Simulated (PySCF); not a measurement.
An unknown gives this computed stick spectrum. Level of theory: PySCF, TDDFT CAM-B3LYP/def2-SVPD, vertical, gas phase, core orbitals frozen in the response. Geometries: GFN2-xTB, one conformer each.

```
state  λ (nm)       f
   S1   203.4   0.014
   S2   193.8   0.144
   S3   180.9  0.0006
   S4   175.4   0.018
   S5   172.2   0.010
   S6   166.5  0.0066
   S7   163.2   0.020
   S8   157.7   0.014
```

Triplets computed (Tamm–Dancoff): 4.08, 6.01, 6.75 eV.

Question: Which structure fits? All have the formula C5H8O2.
A. `C=C[C@H](C)C(=O)O`
B. `OC[C@H]1CC=CO1`
C. `[C@H]1(C)C(=O)[C@H](O1)C`

Answer: B. Its S1, at 6.10 eV, is the highest among the candidates; the nearest of the others has S1 at 5.79 eV. S1 is HOMO→LUMO (91%). Löwdin shares by element: HOMO carbon 56% or more, oxygen 26% or more (atoms not listed hold the other 18%); LUMO carbon 44% or more (atoms not listed hold the other 56%). At the same level the other candidates give, for their lowest levels:
- `C=C[C@H](C)C(=O)O`: 214 nm (f 0.016); 174 nm (f 0.261); 167 nm (f 0.004); 160 nm (f 0.101); 157 nm (f 0.051); T1 4.42 eV; HOMO -9.07, LUMO 0.66 eV
- `C[C@@H]1O[C@H](C)C1=O`: 291 nm (f 0.000); 210 nm (f 0.007); 167 nm (f 0.018); 163 nm (f 0.005); 160 nm (f 0.004); T1 3.72 eV; HOMO -8.96, LUMO 0.07 eV

Shape of the structure used: `[OH:1][CH2:2][C@H:3]1[CH2:4][CH:5]=[CH:6][O:7]1`: O1–C2–C3–C4 180°, H–O1–C2–C3 50°.

Cost: 3 timed runs behind this (TDDFT CAM-B3LYP/def2-SVPD; inputs of 15 atoms) took 41 to 57 s of wall time each, on one thread (processor not recorded).
